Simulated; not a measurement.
`CS[SiH2]O[SiH3]` + NH₃ → `N[SiH2]O[SiH3]` + CH₃SH  (ligand exchange at the Si–S bond)

Calculated with an electronic-structure code (gas phase, PBE0-D4/def2-TZVP geometries, no zero-point term in ΔE). CBS: MP2 limit from def2 TZ/QZ plus the TZ coupled-cluster correction, frozen cores. This one scheme is used for every species. DFT in def2-TZVPP. B3LYP here is the variant with VWN-RPA as its local correlation; programs differ in this. Each species was taken in one conformer, which may not be the lowest.

```csv
level,ΔE (kJ/mol)
PBE0-D4,10.7
B3LYP-D4,4.9
PBE0,4.2
MP2/def2-TZVPP,5.6
```

What does CCSD(T)/CBS give? (Best estimate.)

The calculation gave: +5.9 kJ/mol. The listed levels differ from it by 4.8, -1.0, -1.7, -0.3 kJ/mol.

Largest T1 diagnostic among the species: 0.011.

From PBE to PBE0 (25 % exact exchange), in def2-TZVPP and without D4, ΔE moves by −3.2 kJ/mol. The D4 term adds +11.4 kJ/mol with B3LYP and +6.5 kJ/mol with PBE0; it sums over pairs of atoms, weighted by their polarisabilities, and B3LYP, whose exchange is more repulsive, gets the larger term. In def2-TZVPP, CCSD(T) changes the Hartree–Fock value by +18.5 kJ/mol (the triples alone add +4.2 kJ/mol) and MP2 changes it by +21.7 kJ/mol.

CCSD(T)/CBS has its own doubt, a few kJ/mol and more with outer-core shells, so smaller differences from it don't rank the levels.

Wall-clock times of runs on species here (4 to 13 atoms): PBE0-D4/def2-TZVPP single point (4 runs), 0.35 to 4.9 s each; CCSD(T)/def2-TZVPP single point (4 runs), 1.4 s to 5.3 min each. They ran on 2 to 4 threads of various AMD EPYC, Arm Neoverse and Intel Xeon processors (where recorded). Some hosts were shared, and the program was a development build.
